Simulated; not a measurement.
The input:
Input:
```yaml
crystal:
  periodic: [false, false, false]
  atoms:
    - {symbol: C, position_ang: [-0.00000000, -0.00000000, -1.17524834]}
    - {symbol: Cl, position_ang: [0.00000000, 0.00000000, 0.41479353]}
basis:
  gaussian:
    orbitals: def2-SVP
hamiltonian:
  xc: pbe
magnetization: {spin_polarized: true, initial_magnetization: 1}
```

**Question.** What does this run give for the number of basis functions, total energy, <S^2>?

**Answer.** 
```yaml
number_of_basis_functions: 32
total_energy: -497.7169 Eh
"<S^2>": 0.753
```
